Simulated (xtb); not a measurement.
H₄Al₂Cl₄N₂, singlet, at a GFN2-xTB geometry (such geometries of metal compounds can be far from the true shape).

Here is a job for xtb. It asks for ALPB methanol, but xtb reports a solvation free energy of exactly zero for this GFN0-xTB run, so its results shouldn't be read as showing the solvent's effect.
```
$ xtb mol.xyz --gfn 0 --alpb methanol --json

# file mol.xyz
12

Al     1.40360769    -0.05099675    -0.00351083
Al    -1.40345705     0.05111296     0.02057478
N      0.05092467     1.39002055     0.04211067
H      0.06737732     2.02949774    -0.75144030
H      0.07950776     1.97980361     0.87298077
Cl     2.36981653    -0.07336495     1.78020033
Cl     2.22593445    -0.09407221    -1.85641160
N     -0.05000619    -1.38931201     0.06192980
H     -0.08038873    -2.03953521    -0.72242445
H     -0.06384576    -1.96772137     0.90113016
Cl    -2.33802841     0.09788747     1.82059530
Cl    -2.25837189     0.06904878    -1.81793466
```

### Question
Give the HOMO-LUMO gap at the level GFN0-xTB with ALPB(methanol) in xtb.

### Answer
6.55 eV

### Question
Predict the partial charges in atom order from GFN0-xTB with ALPB(methanol).

### Answer
Al1 0.45, Al2 0.45, N3 -0.92, H4 0.42, H5 0.42, Cl6 -0.19, Cl7 -0.18, N8 -0.92, H9 0.42, H10 0.42, Cl11 -0.19, Cl12 -0.18

### Question
Estimate the total energy that GFN0-xTB with ALPB(methanol) returns for this input.

### Answer
-28.0369 Eh
